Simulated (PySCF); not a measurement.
Broadened absorption spectrum of C7H15Al

Species: C₇H₁₅Al.
SMILES: `C1[CH2][Al]([CH2]C1)[CH2]CC`

Level of theory: TDDFT CAM-B3LYP/def2-SVPD, vertical, gas phase, core orbitals frozen in the response (PySCF). Geometry: PBE0-D3(BJ)/def2-SVP, one conformer, isolated molecule.

Computed states:

```
state  E (eV)       f
   S1    5.02  0.0001
   S2    5.33  0.0001
   S3    5.98   0.021
   S4    6.28   0.084
   S5    7.09   0.018
   S6    7.17  0.0045
   S7    7.31   0.019
   S8    7.43   0.054
   S9    7.60  0.0034
  S10    7.61  0.0036
```

Broadening: Gaussians 0.25 eV wide at half height, area fixed by f = 4.319×10⁻⁹ ∫ε dν̃. The cross-section is σ = 3.8235×10⁻²¹ ε cm², given in Mb (10⁻¹⁸ cm²). The width is an assumption, not a result. The curve ends short of the highest state used, and states not computed would add to its high-energy end.

**Question.** What does the envelope look like, and where are its maxima?

**Answer.** 
(E (eV), σ (Mb)): (4.65, 0.00), (4.69, 0.00), (4.73, 0.00), (4.77, 0.00), (4.82, 0.00), (4.86, 0.01), (4.90, 0.01), (4.95, 0.02), (4.99, 0.02), (5.03, 0.02), (5.08, 0.02), (5.12, 0.02), (5.16, 0.02), (5.20, 0.03), (5.25, 0.04), (5.29, 0.04), (5.33, 0.05), (5.38, 0.04), (5.42, 0.03), (5.46, 0.02), (5.51, 0.01), (5.55, 0.01), (5.59, 0.01), (5.63, 0.04), (5.68, 0.16), (5.72, 0.44), (5.76, 1.03), (5.81, 2.44), (5.85, 4.17), (5.89, 6.18), (5.94, 8.39), (5.98, 9.41), (6.02, 9.82), (6.06, 10.45), (6.11, 13.33), (6.15, 18.21), (6.19, 24.78), (6.24, 32.25), (6.28, 34.68), (6.32, 32.55), (6.37, 24.69), (6.41, 16.89), (6.45, 10.02), (6.49, 5.16), (6.54, 1.84), (6.58, 0.69), (6.62, 0.22), (6.67, 0.05), (6.71, 0.02), (6.75, 0.05), (6.80, 0.19), (6.84, 0.49), (6.88, 1.11), (6.92, 2.21), (6.97, 4.32), (7.01, 6.39)

Maxima: 246 nm (5.03 eV), ε about 5.6, made up of S1 (96%); 233 nm (5.33 eV), ε about 12, made up of S2 (99%); 197 nm (6.28 eV), ε about 9100, made up of S4 (100%) (ε in L mol⁻¹ cm⁻¹; maxima over ε = 5, shares over 10%). At its high-energy end, 7.01 eV, the curve is still rising (ε about 1700, from S5).

**Question.** On this curve, what absorbance would a 10⁻⁴ mol/L sample give at 222 nm over a 1 cm path?

**Answer.** 222 nm is 5.585 eV, where ε is about 2.9 L mol⁻¹ cm⁻¹, so A = ε c l ≈ 0.00029 (Beer–Lambert, with the gas-phase spectrum and the assumed width).

**Question.** What would ε be at 6.28 eV, the highest of these maxima, with half the width (0.125 eV)?

**Answer.** About 18000 L mol⁻¹ cm⁻¹ against 9070, a factor of about 1.99; a lone state at its own centre would give exactly 2.

**Question.** Coming from long wavelengths, where does ε first pass 100 L mol⁻¹ cm⁻¹?

**Answer.** At about 217 nm (5.72 eV), 0.69 eV above S1.

The vertical ionisation energy (ΔSCF) is 8.79 eV, 1.18 eV above S10.

On one thread of an Arm Neoverse V1 (shared host), this took 5.2 min and 1.6 GiB of memory at its peak.
